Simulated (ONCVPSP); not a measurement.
**Pseudopotential generation for Rn: ONCV, LDA (Perdew-Zunger), scalar-relativistic.**

```
Element                 : Rn (Z = 86)
Generator               : ONCVPSP 4.0.1
Type                    : optimised norm-conserving Vanderbilt (ONCV)
Functional              : LDA (Perdew-Zunger)
Relativity              : scalar-relativistic
Frozen core             : [Xe] 4f14 5d10
Valence charge          : 8
Reference configuration : 6s2 6p4 (charge +2)
Partial waves           : 6s: rc 1.45 bohr, ncon 4, nbas 7, qcut 3.7 1/bohr, 2 projectors, debl 1 Ha; 6p: rc 2.00 bohr, ncon 3, nbas 6, qcut 3.5 1/bohr, 1 projector; d scattering state at 0.39 Ha: rc 2.10 bohr, ncon 4, nbas 9, qcut 5.4 1/bohr, 2 projectors, debl 1.7 Ha
Local potential         : polynomial inside 1.45 bohr (lpopt 5, dvloc0 3 Ha)
Core correction         : none
```

In the s channel the program set the typed energies aside and used -1.502, 0.250 Ha. In the d channel the program set the typed energies aside and used 0.050, 1.750 Ha.

Calculated quality:

* Cutoffs needed: 55 Ha and 76 Ha (the cutoffs (Ha) at which the residual kinetic energy of the hardest occupied pseudo-wave falls to 1 and 0.1 mHa per electron)
* Ghost test: ghosts flagged at negative energy: s at -1327.7 eV, s at -48.8 eV, d at -38.8 eV; GHOST(+) flags only above 600 eV; a true bound ghost makes a file unfit for plane-wave use
* Largest excitation error: +85 meV (all-electron minus pseudo) for 6s2 6p6, out of 4 test configurations

Generation and tests took about 2.6 s on one core of a shared server CPU.
